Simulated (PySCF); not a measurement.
## A series of derivatives of CCC1[SiH2][SiH2]C1F

Parent skeleton `[CH3:1][CH2:2][CH:3]1[SiH2:4][SiH2:5][CH:6]1[F:7]`; one hydrogen on atom 5 is replaced by X. Hydrogens on one atom are averaged.

- GFN2-xTB structure
- shieldings: GIAO PBE0/pcSseg-1
- run in PySCF 2.14
- equivalent nuclei averaged, a single conformation, no relativistic terms, in vacuum

Shifts are taken against calculated references (same method and geometry level): ¹³C (σref 186.93), ²⁹Si (σref 349.16), ¹H (σref 31.72) vs TMS; ¹⁹F (σref 170.95) against CFCl3.

Parent (X = H): C1 17.4, C2 33.0, C3 46.9, Si4 -76.1, Si5 -59.7, C6 97.0, F7 -201.0, H(C1) 1.05, H(C2) 1.80 ppm. Effects are Δδ = δ(X) − δ(H), positive for deshielding.

Known members:
```json
{"X": "vinyl", "C1": "-1.0", "C2": "-7.2", "C3": "-7.2", "Si4": "+28.4", "Si5": "+35.6", "C6": "+0.4", "F7": "-58.3", "H(C1)": "+0.04", "H(C2)": "+0.02"}
{"X": "Cl", "C1": "-1.6", "C2": "-9.5", "C3": "-9.5", "Si4": "+31.8", "Si5": "+75.9", "C6": "+6.7", "F7": "-38.6", "H(C1)": "-0.05", "H(C2)": "-0.04"}
{"X": "CH2Cl", "C1": "-0.4", "C2": "-3.0", "C3": "-4.0", "Si4": "+29.2", "Si5": "+35.8", "C6": "+5.7", "F7": "-21.1", "H(C1)": "-0.01", "H(C2)": "-0.27"}
```

Four more derivatives gave (Δδ, ppm):
| compound | C1 | C2 | C3 | Si4 | Si5 | C6 | F7 | H(C1) | H(C2) |
| --- | --- | --- | --- | --- | --- | --- | --- | --- | --- |
| 1 | -0.3 | -7.0 | -5.3 | +35.3 | +49.5 | +9.3 | -56.2 | -0.03 | -0.01 |
| 2 | +0.2 | -0.3 | -4.2 | +0.3 | +38.6 | +2.5 | -4.8 | +0.00 | -0.03 |
| 3 | -0.4 | -7.4 | -10.9 | +36.4 | +46.0 | +6.3 | -52.7 | +0.06 | +0.01 |
| 4 | +0.2 | +0.0 | -1.8 | +9.8 | +7.2 | +6.6 | -2.7 | +0.00 | +0.04 |

Question: Their substituents are CH2SiH3, NHSiH3, SSiH3, ethynyl. Which is which?

Answer: 1: X = NHSiH3 (CC[C@@H]1[SiH2][Si@@H](N[SiH3])[C@@H]1F); 2: X = CH2SiH3 (CC[C@@H]1[SiH2][Si@H](C[SiH3])[C@H]1F); 3: X = SSiH3 (CC[C@@H]1[SiH2][Si@H](S[SiH3])[C@@H]1F); 4: X = ethynyl (C#C[Si@@H]1[SiH2][C@H](CC)[C@H]1F).

Unscaled 19F shifts against computed CFCl3 carry errors that often reach 10 to 50 ppm.

Run times: 8 timed runs behind this (PBE0/pcSseg-1 NMR shielding; inputs of 18 to 24 atoms) took 54 s to 2.4 min of wall time each (median 1.8 min), on one thread of Arm Neoverse N1. The hosts were shared, so the times are rough.
